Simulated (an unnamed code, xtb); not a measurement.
**C3H8SSi2: which of two isomers lies lower**

Structure a: `C[SiH2]C#C[SiH2]S`, a singlet. Structure b: `[SiH3]C1=CSC[SiH2]1`, a singlet. Both are isolated molecules in the gas phase, relaxed with PBE0-D3(BJ)/def2-SVP; the shapes shown needn't be the lowest conformers.

a (Å):

```yaml
atoms:
  - { symbol: C, position_ang: [1.7056, 0.3354, 2.2000] }
  - { symbol: C, position_ang: [-0.0826, 0.1726, -0.2574] }
  - { symbol: C, position_ang: [-0.0660, 0.1098, -1.4810] }
  - { symbol: S, position_ang: [1.2908, 1.5314, -4.1205] }
  - { symbol: Si, position_ang: [-0.0616, 0.2644, 1.5831] }
  - { symbol: Si, position_ang: [-0.0400, 0.0552, -3.3118] }
  - { symbol: H, position_ang: [2.2214, 1.2188, 1.7950] }
  - { symbol: H, position_ang: [1.7279, 0.3926, 3.2991] }
  - { symbol: H, position_ang: [2.2605, -0.5617, 1.8870] }
  - { symbol: H, position_ang: [-0.7696, -0.9397, 2.1118] }
  - { symbol: H, position_ang: [-0.8234, 1.4827, 1.9911] }
  - { symbol: H, position_ang: [-1.4333, 0.2445, -3.8059] }
  - { symbol: H, position_ang: [0.5047, -1.2485, -3.7786] }
  - { symbol: H, position_ang: [0.6099, 2.5790, -3.6056] }
```

b (Å):

```xyz
14

C     0.1552   -0.0670    0.2907
C     0.7859   -1.1588    0.7841
C    -1.5454   -1.4735    2.1131
S     0.0757   -2.2763    1.9222
Si    0.9923    1.0719   -0.9176
Si   -1.5691    0.0685    0.9856
H     0.2236    1.1552   -2.1993
H     1.0885    2.4618   -0.3702
H     2.3703    0.5675   -1.2087
H     1.8111   -1.4434    0.5104
H    -2.3286   -2.1955    1.8384
H    -1.6822   -1.2075    3.1718
H    -2.6439   -0.0233   -0.0510
H    -1.8089    1.3197    1.7695
```

Runs give these differences E(b) − E(a): GFN2-xTB −0.324 eV; HF/STO-3G −0.639 eV (at GFN2-xTB geometries); r2SCAN-D4/def2-SVP −0.103 eV (at GFN2-xTB geometries).

Problem. Estimate E(b) − E(a) at the level CCSD(T)/def2-SVP + ΔMP2/def2-TZVPP.

Solution. Calculated at CCSD(T)/def2-SVP + ΔMP2/def2-TZVPP: E(b) − E(a) = +0.201 eV, so structure a lies lower.

The same difference at several levels:

```csv
level,geometry,E(b) − E(a) (eV),departure from the last row (eV),"job, with rough time for the two"
GFN2-xTB,GFN2-xTB,−0.324,−0.525,optimisation
HF/STO-3G,GFN2-xTB,−0.639,−0.840,"single point, 0.36 s"
r2SCAN-D4/def2-SVP,GFN2-xTB,−0.103,−0.304,"single point, 3.6 s"
PBE0-D3(BJ)/def2-SVP,PBE0-D3(BJ)/def2-SVP,−0.208,−0.409,"optimisation, 29 s"
HF/def2-SVP,PBE0-D3(BJ)/def2-SVP,+0.492,+0.291,part of the CCSD(T) run
MP2/def2-SVP,PBE0-D3(BJ)/def2-SVP,+0.184,−0.017,part of the CCSD(T) run
CCSD(T)/def2-SVP,PBE0-D3(BJ)/def2-SVP,+0.149,−0.052,single point
CCSD(T)/def2-SVP + ΔMP2/def2-TZVPP,PBE0-D3(BJ)/def2-SVP,+0.201,,"single point, 42 s"
```

As drawn, b has 1 C=C, 2 C–S, 1 Si–H in place of 1 C≡C, 1 S–Si, 1 S–H. Structure a has no ring, b a 5-membered ring.

GFN2-xTB, HF/STO-3G, r2SCAN-D4/def2-SVP, PBE0-D3(BJ)/def2-SVP put the two in the other order. The largest departure from CCSD(T)/def2-SVP + ΔMP2/def2-TZVPP is that of HF/STO-3G, 0.840 eV. A small imaginary or near-zero mode remains, so no thermal terms are given. The last row adds to CCSD(T) the change of the MP2 difference between the two basis sets, here +0.052 eV.

The correlated steps freeze 18 core orbitals. Codes used: unnamed code, xtb 6.7.1; the last row on 4 threads of Arm Neoverse V1 on a shared host.
